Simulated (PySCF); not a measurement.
A mixed set of molecules. Level of theory: TDDFT CAM-B3LYP/def2-SVPD, vertical, gas phase, core orbitals frozen in the response (PySCF). Geometries: PBE0-D3(BJ)/def2-SVP; one conformer of each isolated species. Triplets are in the Tamm–Dancoff approximation. Atoms past krypton carry core potentials; spin–orbit coupling is left out.

Question: Rank by computed HOMO–LUMO gap, lowest first.
A. `Oc1ccccc1Cl`
B. `C(=C\[Se]C)/C`
C. `Fc1cc(F)c2c(c1)C2`
D. `FCc1ccc(Cl)o1`
E. `NBC1CCCC1`
F. `CC(C)(C)[CH2][Zr]([Cl])([Cl])[Cl]`
G. `C=C/C=C/C=C/OC=O`
H. `CN[Si@H]([SiH3])O[SiH3]`

Answer: G (6.67 eV), B (7.92 eV), F (8.08 eV), A (8.39 eV), D (8.61 eV), C (8.76 eV), H (9.22 eV), E (10.60 eV).

```csv
SMILES,gap (eV),T1 (eV),LUMO (eV),first f ≥ 0.01 (nm),S1 (eV),S1 mainly
C=C/C=C/C=C/OC=O,6.67,–,-0.68,269,4.60,H→L (98%)
C/C=C/[Se]C,7.92,–,0.87,224,4.68,H→L (81%)
CC(C)(C)[CH2][Zr]([Cl])([Cl])[Cl],8.08,3.76,-1.22,195,4.14,H→L (95%)
Oc1ccccc1Cl,8.39,3.96,0.38,243,5.11,H→L (78%)
FCc1ccc(Cl)o1,8.61,–,0.45,215,5.77,H→L (97%)
Fc1cc(F)c2c(c1)C2,8.76,4.03,0.32,234,5.30,H→L (71%)
CN[Si@H]([SiH3])O[SiH3],9.22,5.65,0.80,207,6.00,H→L (78%)
NBC1CCCC1,10.60,6.49,1.06,165,7.14,H→L+1 (86%)
```

H and L stand for HOMO and LUMO; a dash means that no computed state gives the value.

- `C=C/C=C/C=C/OC=O`: Löwdin shares by element: HOMO carbon 62% or more (atoms not listed hold the other 38%); LUMO carbon 55% or more (atoms not listed hold the other 45%).
- `C/C=C/[Se]C`: Löwdin shares by element: HOMO selenium 53%, carbon 38% or more; LUMO selenium 66%, carbon 10% or more, hydrogen 10% or more.
- `CC(C)(C)[CH2][Zr]([Cl])([Cl])[Cl]`: for S1 the Löwdin share of zirconium is 23% in HOMO and 70% in LUMO.
- `Oc1ccccc1Cl`: Löwdin shares by element: HOMO carbon 50% or more, oxygen 17% (atoms not listed hold the other 33%); LUMO carbon 71% or more (atoms not listed hold the other 29%).
- `FCc1ccc(Cl)o1`: Löwdin shares by element: HOMO carbon 59% or more, chlorine 17% (atoms not listed hold the other 24%); LUMO carbon 49% or more, oxygen 15% (atoms not listed hold the other 36%).
- `Fc1cc(F)c2c(c1)C2`: Löwdin shares by element: HOMO carbon 62% or more (atoms not listed hold the other 38%); LUMO carbon 68% or more (atoms not listed hold the other 32%).
- `CN[Si@H]([SiH3])O[SiH3]`: Löwdin shares by element: HOMO nitrogen 51%, silicon 16% or more, carbon 11% (atoms not listed hold the other 22%); LUMO silicon 45%, carbon 8% (atoms not listed hold the other 47%).
- `NBC1CCCC1`: Löwdin shares by element: HOMO carbon 29% or more, boron 25%, hydrogen 15% or more (atoms not listed hold the other 31%); LUMO boron 50%, hydrogen 24% or more, nitrogen 6% (atoms not listed hold the other 19%).

Timing: 8 timed runs behind this (TDDFT CAM-B3LYP/def2-SVPD; inputs of 12 to 20 atoms) took 36 s to 4.7 min of wall time each (median 2.3 min), on one thread of Arm Neoverse N1 or Arm Neoverse V1 (where recorded). Some hosts were shared with other jobs, which can slow a run.
